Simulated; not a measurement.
Zr3+, configuration [Kr] 4d1 (the NIST ground configuration). All-electron calculation, scalar-relativistic Kohn-Sham, SCAN, spin-polarised, spherical densities, finite nucleus; open shells are filled with parallel spins first (spin-orbit coupling, left out, can overturn this in heavy ions); meta-GGA in the generalised Kohn-Sham scheme; Fermi nuclear charge, rms radius 4.2694 fm. Program: a radial shooting solver on a logarithmic mesh with Libxc functionals.

Radial electron density D(r) = 4 pi r^2 rho(r):

```
   r/bohr * D(r) (the largest magnitude, 61.3, reaches the edge; | marks zero)
 0.001257 |*
  0.00144 |*
  0.00165 | *
  0.00189 | *
 0.002148 | *
 0.002461 |  *
  0.00282 |   *
  0.00323 |    *
 0.003701 |     *
  0.00424 |       *
 0.004858 |        *
 0.005566 |           *
 0.006326 |             *
 0.007247 |                *
 0.008303 |                   *
 0.009513 |                       *
   0.0109 |                          *
  0.01249 |                              *
  0.01431 |                                  *
  0.01639 |                                      *
  0.01863 |                                         *
  0.02134 |                                           *
  0.02445 |                                            *
  0.02801 |                                            *
  0.03209 |                                           *
  0.03677 |                                         *
  0.04212 |                                       *
  0.04826 |                                     *
  0.05485 |                                     *
  0.06284 |                                       *
    0.072 |                                          *
  0.08249 |                                               *
   0.0945 |                                                   *
   0.1083 |                                                      *
    0.124 |                                                      *
   0.1421 |                                                  *
   0.1615 |                                            *
   0.1851 |                                      *
    0.212 |                                 *
   0.2429 |                                *
   0.2783 |                                   *
   0.3188 |                                      *
   0.3653 |                                        *
   0.4185 |                                      *
   0.4756 |                                 *
   0.5449 |                         *
   0.6243 |                 *
   0.7153 |           *
   0.8195 |        *
   0.9388 |       *
    1.076 |       *
    1.232 |       *
    1.401 |      *
    1.605 |    *
    1.838 |  *
    2.106 | *
    2.413 |*
    2.765 *
    3.167 *
    3.629 *
    4.124 *
    4.725 *
    5.413 *
    6.202 *
```

D(r) has 3 maxima, at r = 0.0261, 0.115, 0.368 bohr, and minima at 0.0527, 0.235 bohr, inside which lie 2.04, 11.07 electrons.

Cost: the run behind this needed 0.27 s on one thread (processor not recorded).
